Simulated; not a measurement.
Computed with an electronic-structure code on PBE0-D4/def2-TZVP structures; ΔE is electronic, products minus reactants. CCSD(T)/CBS adds triple-zeta CCSD(T) − MP2 to the extrapolated MP2 energy (def2 sets, frozen cores). This one scheme is used for every species. Double bonds are as drawn, so ΔE can hold a change between cis and trans. Functionals use def2-TZVPP. B3LYP here is the variant with VWN-RPA as its local correlation; programs differ in this. Each species was taken in one conformer, which may not be the lowest.

Reaction (formal exchange of groups at a B–C bond): `C#CBN` + `C#C/N=C/O` → `NB/N=C/O` + `C#CC#C`

Task: Is it downhill or uphill in electronic energy at CCSD(T)/CBS, and by how much? (Estimate.)

Result: The calculation gave: Downhill: ΔE = -69.1 kJ/mol.

Task: What do these levels give: PBE0-D4, B3LYP-D4, B3LYP, r2SCANh, HF/def2-SVP, SCS-MP2/def2-TZVPP? (Estimate.)

Result: Computed: PBE0-D4 -64.5, B3LYP-D4 -67.9, B3LYP -68.0, r2SCANh -68.9, HF/def2-SVP -64.9, SCS-MP2/def2-TZVPP -71.4 kJ/mol.

Largest T1 diagnostic among the species: 0.015.

In def2-TZVPP, CCSD(T) changes the Hartree–Fock value by −4.2 kJ/mol (the triples alone add −1.3 kJ/mol) and MP2 changes it by −10.9 kJ/mol. Leaving LDA and LC-ωPBE aside and taking each functional with its dispersion term where it has one, the values, not all of them listed here, spread over 12.1 kJ/mol, from B97M-V to ωB97X-V.

Wall times of runs on species here (6 to 10 atoms): LC-wPBE/def2-TZVPP single point (4 runs), 0.8 to 3.3 s each; B3LYP-D4/def2-TZVPP single point (4 runs), 1.1 to 5.5 s each; B97M-V/def2-TZVPP single point (4 runs), 1.8 to 12 s each; PBE0-D4/def2-TZVP vibrational analysis (4 runs), 24 s to 2.7 min each. They ran on 2 to 4 threads of Arm Neoverse V1 (where recorded). Some hosts were shared, so the times are rough. The program was a development build.
